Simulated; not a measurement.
Results of a calculation; reference values are marked as such.
Species: Tl4+. Configuration: [Xe] 4f14 5d9 (the NIST ground configuration).

Code: a radial shooting solver on a logarithmic mesh with Libxc functionals. Model: Dirac Kohn-Sham, BP86, spin-unpolarised, spherical densities, point nucleus; open shells fill j = l - 1/2 first.

Energy parts (hartree):
total: -20287.2132
kinetic: 23519.0690
electron-nucleus: -51142.8521
Hartree: 7719.3958
exchange-correlation: -382.8259

Orbitals (lengths in bohr, moments of r in powers of bohr; <r^-3> diverges for s and p1/2; r(90%) holds 90 % of the orbital's charge):
| orbital | occ. | eigenvalue (hartree) | <r^-3> | <r> | r(90%) | <r^2> |
|---|---|---|---|---|---|---|
| 1s1/2 | 2 | -3143.801 | - | 0.01631 | 0.0299 | 0.0003686 |
| 2s1/2 | 2 | -560.6547 | - | 0.06804 | 0.107 | 0.005545 |
| 2p1/2 | 2 | -538.1752 | - | 0.05588 | 0.0934 | 0.003910 |
| 2p3/2 | 4 | -462.2233 | 22400 | 0.06468 | 0.105 | 0.005095 |
| 3s1/2 | 2 | -135.1091 | - | 0.1769 | 0.261 | 0.03596 |
| 3p1/2 | 2 | -124.9872 | - | 0.1674 | 0.252 | 0.03272 |
| 3p3/2 | 4 | -108.1023 | 5263 | 0.1835 | 0.275 | 0.03908 |
| 3d3/2 | 4 | -91.43052 | 922.0 | 0.1595 | 0.248 | 0.02987 |
| 3d5/2 | 6 | -87.82608 | 756.7 | 0.1644 | 0.254 | 0.03159 |
| 4s1/2 | 2 | -31.47704 | - | 0.3914 | 0.562 | 0.1731 |
| 4p1/2 | 2 | -27.11861 | - | 0.3931 | 0.571 | 0.1760 |
| 4p3/2 | 4 | -23.01301 | 1285 | 0.4274 | 0.620 | 0.2077 |
| 4d3/2 | 4 | -15.90954 | 203.4 | 0.4333 | 0.646 | 0.2170 |
| 4d5/2 | 6 | -15.14379 | 163.1 | 0.4444 | 0.662 | 0.2280 |
| 5s1/2 | 2 | -6.49068 | - | 0.8753 | 1.25 | 0.8585 |
| 4f5/2 | 6 | -5.97664 | 35.26 | 0.4642 | 0.740 | 0.2589 |
| 4f7/2 | 8 | -5.80745 | 33.44 | 0.4706 | 0.750 | 0.2661 |
| 5p1/2 | 2 | -5.02314 | - | 0.9367 | 1.35 | 0.9890 |
| 5p3/2 | 4 | -4.26953 | 232.5 | 1.027 | 1.48 | 1.188 |
| 5d3/2 | 4 | -2.23865 | 24.64 | 1.276 | 1.91 | 1.868 |
| 5d5/2 | 5 | -2.14806 | 19.36 | 1.314 | 1.96 | 1.982 |

The highest occupied level is 5d5/2 at -58.452 eV. The density falls to 0.001 e/bohr^3 at r = 3.03 bohr. Summed over all electrons, <r^2> = 33.92 bohr^2, which gives a Langevin (diamagnetic) susceptibility term of -26.9 x 10^-6 cm^3/mol. For comparison, the ionisation energy in NIST's Atomic Spectra Database is 62.6 eV (measured). In exact Kohn-Sham theory the highest level is minus the ionisation energy, but local and semilocal functionals leave it too shallow, through self-interaction and a potential that decays too fast; potentials with the right tail come closer.

Beside tabulated values, note that spin-unpolarised runs miss the spin-polarisation part of the exchange energy of open shells.

Cost: the run behind this took 0.18 s of wall time on one thread (processor not recorded).
